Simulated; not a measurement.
AlEt2Me (C₅H₁₃Al). The state is a triplet with charge 0. Geometry PBE0-D4/def2-SVP, that of the neutral singlet; atoms count from 1.

Cartesian coordinates in Å:
```
Al 0.077 0.392 0.103
C -1.822 -0.098 -0.123
C -2.475 -0.604 1.171
H -1.904 -0.877 -0.903
H -2.390 0.771 -0.504
H -3.532 -0.887 1.028
H -1.963 -1.497 1.571
H -2.459 0.158 1.969
C 1.483 -0.974 -0.136
C 2.142 -0.937 -1.522
H 1.052 -1.977 0.040
H 2.259 -0.841 0.640
H 2.927 -1.704 -1.636
H 1.414 -1.111 -2.332
H 2.621 0.036 -1.726
C 0.568 2.243 0.538
H 0.677 2.835 -0.390
H 1.528 2.321 1.075
H -0.204 2.752 1.139
```

At PBE0-D4/def2-TZVP a singlet of charge 0 lies 4.57 eV below the triplet at the same geometry.

**Question.** Estimate the Mulliken populations from the PBE0/def2-TZVP orbitals of the program.

**Answer.** 
```
atom  charge (e)  spin (α − β)
 Al1       -0.02          1.09
  C2       -0.28          0.40
  C3       -0.33         -0.05
  H4        0.15          0.00
  H5        0.16          0.01
  H6        0.12          0.08
  H7        0.13          0.02
  H8        0.14          0.01
  C9       -0.28          0.40
 C10       -0.33         -0.05
 H11        0.15          0.00
 H12        0.16          0.01
 H13        0.12          0.08
 H14        0.13          0.02
 H15        0.14          0.01
 C16       -0.58         -0.04
 H17        0.14          0.01
 H18        0.13          0.00
 H19        0.13          0.00
```
Mulliken values depend strongly on the basis.

**Question.** Where does the spin sit?

**Answer.** Summed by element: Al 1.09, C 0.67, H 0.24, of 2 unpaired in all. Largest on single atoms: Al1 1.09, C9 0.40, C2 0.40.

**Question.** And the Mayer bond orders between heavy atoms (over 0.3)?

**Answer.** Al1–C2 0.78 (1.97 Å); Al1–C9 0.80 (1.97 Å); Al1–C16 0.99 (1.96 Å); C2–C3 1.01 (1.54 Å); C9–C10 1.01 (1.54 Å).
